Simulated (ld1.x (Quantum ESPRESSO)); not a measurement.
# Pseudopotential generation for K (Z = 19): ultrasoft, PBE, scalar-relativistic.

| Quantity | Value |
| --- | --- |
| Element | potassium |
| Generator | ld1.x (Quantum ESPRESSO) 7.5 |
| Type | ultrasoft |
| Functional | PBE |
| Relativity | scalar-relativistic |
| Frozen core | [Ar] |
| Valence charge | 1 |
| Reference configuration | 4s1 4p0 |
| Partial waves | 4s (bound): rcut 2.75, rcutus 3.40 bohr; 4s channel at 0.55 Ry: rcut 2.75, rcutus 3.40 bohr; 4p (bound, empty): rcut 3.50, rcutus 4.20 bohr; 4p channel at 0.8 Ry: rcut 3.50, rcutus 4.20 bohr; 3d channel at -0.05 Ry: rcut 3.00, rcutus 3.65 bohr; 3d channel at 2.7 Ry: rcut 3.00, rcutus 3.65 bohr |
| Local potential | all-electron potential smoothed inside 3.40 bohr (lloc = -1) |
| Core correction | a·sin(br)/r model core inside 1.65 bohr |
| Augmentation charge | PSQ, inside the norm-conserving radii |

Problem. Does this generation succeed?

Solution. No. ld1.x (Quantum ESPRESSO) 7.5 stopped with "chargeps: negative rho": the pseudo-density turned negative during the self-consistent test, most likely because a state had been found with a wrong node count and its wave set to zero before. Before that it printed "Warning: n=1, l=0 expected 0 nodes, found 1".

Time and hardware: the run behind this lasted 1.1 s of wall time on one thread (processor not recorded).
